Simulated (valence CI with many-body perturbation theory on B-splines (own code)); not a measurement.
Results of a calculation; reference values are marked as such.
# Es28+: input, log and results

Method: valence CI with perturbative core correlation (CI+MBPT): three valence electrons over a frozen Dirac-Fock core [Xe] 4f14, a basis of 6 s, 6 p, 5 d, 5 f, 1 g functions for each j, with the one-electron correlation potential Σ1 (screened to all orders), the two-electron term Σ2, the three-electron term Σ3, Breit, model QED; selected single and double excitations, second order for the rest, scaled by the run's own slope (own B-spline code, finite nucleus).

Command, and the settings that its task file holds:

```sh
python run_cv.py task.json out
```

```
atom Es  Z=99  mass_number=252  rms_radius_fm=5.8505
core [Xe] 4f14
valence 5d3
avg = 1
basis = S
breit = 1
cap = 10000
capref = 1200
cscale = 1
de = 0.0
dress = 0
eps = 2e-08
extrap = 1
h = 0.27
hh = 1
l2 = 3
lcore = 2
maxit = 60
n2 = 5
natural = 1
nlev = 20
nno = [3, 3, 3, 3, 1]
nroot = 26
nsp = [3, 3, 2, 2, 0]
pt2 = 1
qed = 1
rpa = 1
s1 = 1
s2 = 1
s3 = 1
screen = 1
tol = 2e-05
whole = 1
```

It took 28 s on 1 thread of Intel(R) Xeon(R) Platinum 8375C CPU @ 2.90GHz (Ice Lake), on a shared host.

Log. The first blocks belong to the next ion, which gives the ionisation energy. Fields: 2J, parity (1 odd), roots, reference size, generating configurations, candidates as configurations/state functions, variational space P, stored matrix elements, Davidson steps; e2 is the range of second-order energies in hartree. The first line gives the box (bohr), its intervals, the orbitals and the steps of their self-consistent field. Window is the range of levels sought, series limit the energy at which the first omitted orbital would enter, core excitation an estimate of the first excitation out of the core, left out the lowest levels not solved, and shifts from estimates the range by which levels moved from their first estimate, all in cm⁻¹.

```
rmax 6.5 intervals 59 orbitals 40 references ['5d3', '5d2 5f', '5d2 6s', '5d2 6p', '5d 5f2'] scf 4 t 1.7
2J=4 par=0 roots 2 ref 42 generators 2 cand 293/293 P 291/291 nnz 0 it 0
2J=4 par=0 roots 2 ref 42 generators 6 cand 44/44 P 323/323 nnz 0 it 0
   second order: generators 10 cand 12/12 e2 -0.00000 -0.00000
2J=0 par=0 roots 2 ref 17 generators 3 cand 108/108 P 125/125 nnz 0 it 0
   second order: generators 9 cand 0/0 e2 -0.00000 -0.00000
reference levels 489, estimated 19, window 473447 1/cm; series limit 2604273, core excitation 973860
2J=3 par=0 roots 5 ref 58 generators 7 cand 948/2242 P 665/1669 nnz 0 it 4
2J=3 par=0 roots 5 ref 58 generators 11 cand 1032/2365 P 824/2106 nnz 0 it 4
   second order: generators 20 cand 1431/3004 e2 -0.00001 -0.00000
2J=5 par=0 roots 5 ref 68 generators 4 cand 666/1793 P 655/1899 nnz 0 it 4
2J=5 par=0 roots 5 ref 68 generators 9 cand 1154/3148 P 816/2384 nnz 0 it 4
   second order: generators 18 cand 1591/4279 e2 -0.00001 -0.00000
2J=1 par=0 roots 2 ref 32 generators 2 cand 282/437 P 557/881 nnz 0 it 0
2J=1 par=0 roots 2 ref 32 generators 6 cand 713/1134 P 707/1137 nnz 0 it 0
   second order: generators 14 cand 1158/1725 e2 -0.00000 -0.00000
2J=7 par=0 roots 3 ref 61 generators 2 cand 320/785 P 590/1654 nnz 0 it 3
2J=7 par=0 roots 3 ref 61 generators 7 cand 1200/3450 P 736/2087 nnz 0 it 5
   second order: generators 11 cand 1384/3996 e2 -0.00001 -0.00000
2J=9 par=0 roots 3 ref 50 generators 3 cand 239/488 P 517/1339 nnz 0 it 3
2J=9 par=0 roots 3 ref 50 generators 9 cand 1134/3024 P 603/1580 nnz 0 it 4
   second order: generators 14 cand 1378/3763 e2 -0.00000 -0.00000
2J=11 par=0 roots 1 ref 31 generators 1 cand 223/414 P 349/770 nnz 0 it 0
2J=11 par=0 roots 1 ref 31 generators 4 cand 1037/2553 P 417/931 nnz 0 it 0
   second order: generators 8 cand 1257/3079 e2 -0.00001 -0.00001
left out: unestimated 1337324, estimated none, shifts from estimates -16 to 4
operators 6.4
```

The Davidson iterations converged. The settings are bad on purpose, so the numbers may not be properties of the ion.

The last digits are not significant, and no measured levels were compared; by estimate large intervals hold to a few tenths of a per cent, small ones and those within an open d or f shell to about a per cent. Only levels of the ground parity were solved; by the run's estimate the other parity begins above the list, which can be wrong where configurations are misplaced.

```
Valence energy                            : -94.75889 hartree
Ionisation energy                         : 823.77 eV (NIST: 824 ± 4 eV (theoretical))
Reference configurations for the orbitals : 5d3, 5d2 5f, 5d2 6s, 5d2 6p, 5d 5f2
Radial orbitals                           : 40
Box radius                                : 6.498 bohr
Largest variational space                 : 2384
Lowest levels                             : (5d3/2^3) J=3/2 0.000, (5d3/2^2 5d5/2) J=5/2 [a] 15.942, (5d3/2^2 5d5/2) J=3/2 17.289, (5d3/2^2 5d5/2) J=1/2 18.595, (5d3/2^2 5d5/2) J=7/2 18.767, (5d3/2^2 5d5/2) J=9/2 19.040, (5d3/2^2 5d5/2) J=5/2 [b] 24.336, (5d3/2 5d5/2^2) J=7/2 [a] 34.145, (5d3/2 5d5/2^2) J=9/2 35.591, (5d3/2 5d5/2^2) J=3/2 [a] 36.145, (5d3/2 5d5/2^2) J=1/2 36.862, (5d3/2 5d5/2^2) J=5/2 [a] 37.364, (5d3/2 5d5/2^2) J=11/2 38.305, (5d3/2 5d5/2^2) J=5/2 [b] 39.616 eV
```

Levels are named by their leading jj configuration (3d3/2^4 stands for four electrons in 3d with j = 3/2), which in mixed levels can hold well under half, so a name can repeat and another be missing. Letters in brackets count levels of one name in rising energy.
